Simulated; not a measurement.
Program: an electronic-structure code.

Input file:

```yaml
crystal:
  periodic: [false, false, false]
  atoms:
    - { symbol: C, position_ang: [-0.826434, -1.804899, 1.395899] }
    - { symbol: Si, position_ang: [0.829643, -1.489384, 0.561075] }
    - { symbol: O, position_ang: [0.710547, -0.322619, -0.641665] }
    - { symbol: Si, position_ang: [0.468186, 1.319146, -0.693034] }
    - { symbol: "N", position_ang: [-0.359815, 1.894825, -2.09988] }
    - { symbol: O, position_ang: [-0.450197, 1.648682, 0.669775] }
    - { symbol: H, position_ang: [-0.719975, -2.549965, 2.204223] }
    - { symbol: H, position_ang: [-1.572735, -2.183835, 0.677325] }
    - { symbol: H, position_ang: [-1.211585, -0.867982, 1.831623] }
    - { symbol: H, position_ang: [1.330473, -2.734238, -0.113227] }
    - { symbol: H, position_ang: [1.847038, -1.069386, 1.588135] }
    - { symbol: H, position_ang: [1.794024, 2.013986, -0.710857] }
    - { symbol: H, position_ang: [-1.244928, 1.460663, -2.369228] }
    - { symbol: H, position_ang: [0.206638, 2.083041, -2.928961] }
    - { symbol: H, position_ang: [-0.822581, 2.551166, 0.658197] }
basis:
  gaussian: { orbitals: "6-31G*" }
hamiltonian:
  xc: pbe
neb:
  order_check: false
  images: 7
  f_tol: 0.05
  max_iterations: 8
  spring: { min: 2.0, max: 10.0 }
  final_atoms:
    - { symbol: C, position_ang: [-0.98129732, -1.75530995, 1.3981139] }
    - { symbol: Si, position_ang: [0.94024576, -1.62802346, 1.17758842] }
    - { symbol: O, position_ang: [0.8412297, -0.52003202, -0.56111822] }
    - { symbol: Si, position_ang: [0.61025339, 1.19284185, -0.79561328] }
    - { symbol: "N", position_ang: [-0.33260479, 1.43145547, -2.20544244] }
    - { symbol: O, position_ang: [-0.10999218, 1.63204304, 0.61980884] }
    - { symbol: H, position_ang: [-1.18012473, -2.02335103, 2.453819] }
    - { symbol: H, position_ang: [-1.40458585, -2.56561739, 0.78211621] }
    - { symbol: H, position_ang: [-1.5410182, -0.82611359, 1.18981743] }
    - { symbol: H, position_ang: [1.3353539, -0.98114818, -1.26846749] }
    - { symbol: H, position_ang: [1.0895018, -0.29225973, 1.99240697] }
    - { symbol: H, position_ang: [1.94543472, 1.79845313, -1.07807068] }
    - { symbol: H, position_ang: [-1.33408657, 1.23512865, -2.20755493] }
    - { symbol: H, position_ang: [-0.09822416, 2.19596548, -2.83802867] }
  initial_path: idpp
```

Command:

```bash
$ dft run input.yaml --threads 2 --pin off --max-ram 3072MiB --backend cpu --events-out ev --progress --plain --runs-dir out
```

Question: Does this input run?

Answer: The program refused the input.

```
Error: invalid value for `neb.final_atoms`: lists 14 atoms but crystal.atoms has 15 — the final endpoint must contain the same atoms in the same order
```

Run time: the PBE/6-31G* path search behind this (15 atoms in its input) lasted 0.05 s of wall time on 2 threads of AMD EPYC 7R43 (Zen 3). The host was shared with other jobs. The program was a development build.
